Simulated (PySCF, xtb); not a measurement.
Al(H)2(Me)(AsH3) (CH8AlAs), SMILES [AsH3].[AlH2][CH3] (of its parts, which are bonded in the computed structure), neutral, multiplicity 1.

xtb with GFN2-xTB at its own geometry gives an orbital gap of 4.35 eV and a dipole moment of 2.09 D.

The structure is a stationary point at ωB97X-D3(BJ)/def2-SVP. The structure was generated by enumeration; whether it is a known compound was not checked.

What does PySCF with HF/def2-TZVP give? (The exact figures need the calculation; the answer reports its results.)

gap 13.19 eV (levels -10.53 and 2.66 eV), dipole 3.93 D.
